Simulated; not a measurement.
Reactions of C$_{4}$H$_{9}$Cl$_{3}$Sn (`C[C](C)(C)[Sn]([Cl])([Cl])[Cl]`).

Isolated molecules relaxed with PBE0-D4/def2-TZVP; ΔE leaves out vibrations. CCSD(T)/CBS adds triple-zeta CCSD(T) − MP2 to the extrapolated MP2 energy (def2 sets, frozen cores). This one scheme is used for every species, atoms too. For atomizations the MP2-based limit and the directly extrapolated one differ by several kJ/mol either way, and by 10 to 25 for some Ge, Se and Sn compounds, so smaller differences from it don't rank the levels. DFT in def2-TZVPP. Open shells (•) are unrestricted, without spin–orbit coupling. Spin–orbit coupling would lower the free atoms: a little for C, Cl; strongly for Sn. Elements past krypton have def2 core potentials. Bonds to I, Se, Sn are less sure, by a few kJ/mol each and by 10 to 20 or more in all where they break to atoms, as the def2 sets lack core-valence functions. Scalar relativity is left out up to krypton. One conformer a species, not always the lowest.

| reaction | CCSD(T)/CBS(def2) (kcal/mol) |
| --- | --- |
| `C[C](C)(C)[Sn]([Cl])([Cl])[Cl]` + `O=CCC=O` → `CC(C)(C)C(=O)CC=O` + `[Cl][SnH]([Cl])[Cl]` | 3.4 |
| `C[C](C)(C)[Sn]([Cl])([Cl])[Cl]` → `[Cl][Sn][Cl]` + `CC(C)(C)Cl` | 23.6 |
| `C[C](C)(C)[Sn]([Cl])([Cl])[Cl]` + methyl acrylate → `C=[CH][Sn]([Cl])([Cl])[Cl]` + `COC(=O)C(C)(C)C` | ? |
| `C[C](C)(C)[Sn]([Cl])([Cl])[Cl]` → `[Cl][SnH]([Cl])[Cl]` + isobutene | ? |
| `C[C](C)(C)[Sn]([Cl])([Cl])[Cl]` → 4 C• + 3 Cl• + 9 H• + Sn• | ? |
| `C[C](C)(C)[Sn]([Cl])([Cl])[Cl]` + `OCC(F)(F)F` → `FC(F)(F)C[O][Sn]([Cl])([Cl])[Cl]` + `CC(C)C` | 0.5 |
| `C[C](C)(C)[Sn]([Cl])([Cl])[Cl]` + HI → `[Cl][Sn]([Cl])([Cl])[I]` + `CC(C)C` | -22.2 |
| `C[C](C)(C)[Sn]([Cl])([Cl])[Cl]` → `C[C](C)C`• + `[Cl][Sn]([Cl])[Cl]`• | 70.4 |
| `C[C](C)(C)[Sn]([Cl])([Cl])[Cl]` + H₂Se → `[Cl][Sn]([Cl])([Cl])[SeH]` + `CC(C)C` | -16.0 |
| `C[C](C)(C)[Sn]([Cl])([Cl])[Cl]` → `CC(C)[CH2][Sn]([Cl])([Cl])[Cl]` | 0.5 |

Question: Fill in the missing values. (An estimate is asked.)

Answer: the program gave: `C[C](C)(C)[Sn]([Cl])([Cl])[Cl]` + methyl acrylate → `C=[CH][Sn]([Cl])([Cl])[Cl]` + `COC(=O)C(C)(C)C`: +4.1 kcal/mol; `C[C](C)(C)[Sn]([Cl])([Cl])[Cl]` → `[Cl][SnH]([Cl])[Cl]` + isobutene: +34.7 kcal/mol; `C[C](C)(C)[Sn]([Cl])([Cl])[Cl]` → 4 C• + 3 Cl• + 9 H• + Sn•: +1500.9 kcal/mol.

Largest T1 diagnostic: 0.016, for `O=CCC=O`.

Wall-clock times of runs on species here (2 to 21 atoms): PBE0-D4/def2-TZVPP single point (20 runs), 0.35 to 19 s each on 2 to 5 threads, plus one NVIDIA H100 GPU for 5 of the runs; PBE0-D4/def2-TZVP relaxation (20 runs), 2 s to 2.1 min each on 2 to 5 threads, plus one NVIDIA H100 GPU for 5 of the runs; CCSD(T)/def2-TZVPP single point (20 runs), 0.8 s to 11 min each on 2 to 5 threads, plus one NVIDIA H100 GPU for 5 of the runs; PBE0-D4/def2-TZVP vibrational analysis (16 runs), 3.6 s to 5.7 min each on 2 to 4 threads, plus one NVIDIA H100 GPU for one of the runs. They ran on various AMD EPYC, Arm Neoverse and Intel Xeon processors (where recorded). Some hosts and some GPUs were shared with other jobs. The program was a development build.
